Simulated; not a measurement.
Basis sets compared for [Co(en)(ox)2]2- (C6H8CoN2O8²⁻). Charge -2, multiplicity 4. Geometry r2SCAN-D4/def2-SVP. The program on 8 threads of Intel Xeon Platinum 8488C on a shared host; times are rough, and most runs start from earlier orbitals.

| atom | x (Å) | y (Å) | z (Å) |
| --- | --- | --- | --- |
| Co1 | -0.4981 | -0.3548 | -0.6443 |
| N2 | 0.5323 | -0.8930 | 1.2761 |
| C3 | 1.4720 | 0.1357 | 1.6383 |
| C4 | 0.8473 | 1.5136 | 1.3629 |
| N5 | 0.4425 | 1.5845 | -0.0169 |
| H6 | -0.1661 | -1.1521 | 1.9668 |
| H7 | 0.9306 | -1.6952 | 0.7835 |
| H8 | 1.8341 | 0.0904 | 2.6922 |
| H9 | 2.3561 | 0.0174 | 0.9866 |
| H10 | -0.0650 | 1.6120 | 1.9781 |
| H11 | 1.5492 | 2.3171 | 1.6878 |
| H12 | 1.1488 | 1.8480 | -0.6979 |
| H13 | -0.4645 | 2.0250 | -0.1843 |
| O14 | -1.8475 | -1.7194 | 0.0593 |
| C15 | -2.9449 | -1.2591 | 0.5584 |
| O16 | -3.8505 | -1.9290 | 1.0608 |
| C17 | -3.0651 | 0.3197 | 0.5156 |
| O18 | -4.0158 | 0.8864 | 1.0593 |
| O19 | -2.0961 | 0.8918 | -0.1159 |
| O20 | 1.0825 | -1.6130 | -1.1966 |
| C21 | 1.6992 | -1.2902 | -2.2831 |
| O22 | 2.7484 | -1.7861 | -2.7001 |
| C23 | 0.9820 | -0.1358 | -3.0963 |
| O24 | 1.4262 | 0.2067 | -4.1949 |
| O25 | -0.0374 | 0.3793 | -2.4957 |

Single mean-field runs in def2-TZVP are fitted with def2-universal-jkfit. A multiply charged anion in the gas phase is held together partly by the finite basis. At PBE-D4/def2-SVP, PBE-D4/def2-TZVP, PBE0-D4/def2-SVP, PBE0-D4/def2-TZVP the highest occupied level of the charge -2 quartet lies above zero (up to 4.00 eV). The electron is either unbound and held by the finite basis, or the level is raised by self-interaction error.

```csv
level,functions,energy (Eh),HOMO (eV),LUMO (eV),wall time
PBE-D4/def2-SVP,295,-2325.6353,4.00,5.06,9.5 s
PBE0-D4/def2-SVP,295,-2325.6445,1.38,6.82,31 s
```

(1) Estimate the rows for PBE-D4/def2-TZVP (with forces), PBE0-D4/def2-TZVP.

Answers

(1) 
```csv
level,functions,energy (Eh),HOMO (eV),LUMO (eV),wall time
PBE-D4/def2-TZVP (with forces),589,-2326.9365,3.25,4.31,21 s
PBE0-D4/def2-TZVP,589,-2326.9267,0.86,6.06,90 s
```
